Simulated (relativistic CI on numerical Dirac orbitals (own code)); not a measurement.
# Sensitivity of the levels of Fl XXV to α and to the nuclear radius

Computed by Dirac-Coulomb-Breit CI, separate exchange-only KLI orbitals for each configuration, derivatives by finite differences, unscaled Slater integrals, QED left out (own radial code, finite nucleus).

Configurations in the expansion (outside the closed core [Xe] 4f14 5d10 6p6): 5f⁴6s², 5f⁶, 5f⁵6s, 5f³6s²7s, 5f²6s²7s². Levels of other configurations are missing.

With x = (α/α₀)² − 1 an excitation energy changes as ω = ω₀ + qx; K = 2q/ω₀ is the relative enhancement. Terms are leading LS components, so labels can repeat. The field-shift factor is F = δν/δ⟨r²⟩ for the transition from the lowest level.

Lowest level 5f⁴6s² ⁵I4.

```csv
Level,ω₀ (cm⁻¹),q (cm⁻¹),K,F (GHz/fm²)
5f⁴6s² ³F2,23756.1,-4128,-0.348,1.86
5f⁴6s² ⁵I5,58055.7,62260,2.14,42.5
5f⁴6s² ³P0,71618.7,4047,0.113,-33.9
5f⁴6s² ⁵I4,72588.3,56630,1.56,43.1
5f⁴6s² ⁵F1,76518.4,59110,1.54,45.9
5f⁴6s² ³K6,78912.1,65230,1.65,49.5
5f⁴6s² ³G3,83949.1,58880,1.4,45.4
5f⁴6s² ³L7,84038.3,60700,1.44,49.1
5f⁴6s² ⁵G2,85228.7,58550,1.37,46.5
5f⁴6s² ³M8,87425.9,58360,1.34,48.5
5f⁴6s² ⁵G3,88107.6,59460,1.35,44.4
5f⁴6s² ³P2,93563.3,62170,1.33,46.6
5f⁴6s² ³G5,103163.8,61650,1.2,50.5
```

At this charge transitions that keep the count of f electrons are usually good to a few per cent. Terms inside the open d or f shell come out 10 to 20 % too wide with unscaled integrals. Levels that differ in their count of f electrons can be misplaced by several ten thousand cm⁻¹, since the correlation energy of f electrons is missing or only estimated; rates across such gaps can be off by orders of magnitude.
